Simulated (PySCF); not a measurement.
Species: C5H7PS2.
Numbering: `[CH3:1][P@@H:2](=[S:3])[c:4]1[cH:5][cH:6][s:7][cH:8]1`

NICS is the negative of the GIAO shielding at a point without a nucleus: at the ring centre (0) and 1 Å above and below it (1); zz is the component along the ring normal. Level: GIAO PBE0/pcSseg-1 (PySCF, non-relativistic, gas phase) on the GFN2-xTB geometry, one conformer.

Ring bond lengths (Å), with Mayer bond orders in brackets: C4–C5 1.420 (1.21), C5–C6 1.354 (1.61), C6–S7 1.723 (1.18), S7–C8 1.709 (1.21), C8–C4 1.364 (1.58).

Q: Give the NICS values of each ring in ppm.

A: 
| ring | type | NICS(0) | NICS(1), two faces | NICS(1)zz, two faces | rms pucker (Å) | centre to ring atoms, mean (Å) |
| --- | --- | --- | --- | --- | --- | --- |
| C4–C5–C6–S7–C8 | 5-membered ring with S; formal bonds all aromatic | -12.2 | -11.5 / -11.5 | -27.0 / -26.3 | 0.00 | 1.28 |

Q: What do they say, and how far can they be read as aromaticity?

A: 
- C4–C5–C6–S7–C8: mean NICS(1)zz -26.6 ppm, shielded, aromatic by this magnetic criterion (flat ring, no four-coordinate atom).

Q: And the bond-length index? HOMA = 1 − mean of α(R − Ropt)² over the ring bonds, with Krygowski's 1993 parameters (CC: Ropt 1.388 Å, α 257.7 Å⁻²; CS: Ropt 1.677 Å, α 94.09 Å⁻²).

A: 
- C4–C5–C6–S7–C8: HOMA 0.80; the largest term is that of C5–C6, α(R − Ropt)² = 0.30. The geometric and the magnetic index point the same way.

Q: What is the mean of the two in-plane components of NICS at the first NICS(1) probe listed for ring C4–C5–C6–S7–C8, 1 Å off the ring?

A: The isotropic value is a third of the trace: (3 × -11.5 − (-27.0))/2 = -3.8 ppm.

Q: What are the shieldings of the ring atoms and their hydrogens in the same run (means over atoms taken as equivalent)?

A: 
| atoms | environment | σ isotropic (ppm) | principal values of the symmetric part, first atom (ppm) |
| --- | --- | --- | --- |
| C4 | substituted aromatic carbon | 47.5 | -18.5, 27.7, 133.3 |
| C5 | aromatic CH carbon | 57.7 | -25.3, 45.5, 153.0 |
| C6 | aromatic CH next to a ring sulfur | 50.2 | -35.6, 47.2, 138.9 |
| S7 | thiophene-type sulfur | 258.4 | 112.9, 248.2, 414.2 |
| C8 | aromatic CH next to a ring sulfur | 39.2 | -54.7, 24.8, 147.4 |
| H on C5 | aromatic hydrogen | 24.62 | 20.9, 25.1, 27.8 |
| H on C6 | aromatic hydrogen | 24.38 | 21.0, 24.9, 27.2 |
| H on C8 | aromatic hydrogen | 23.58 | 18.9, 22.7, 29.1 |

On one thread, Arm Neoverse V1 (aarch64), no GPU, on a shared host, this took 31 s of wall time and 0.78 GiB of memory at its peak. This is the whole shielding run at PBE0/pcSseg-1, SCF included.

The values belong to the conformer `[CH3:1][P@@H:2](=[S:3])[c:4]1[cH:5][cH:6][s:7][cH:8]1`: C1–P2–C4–C5 60°.
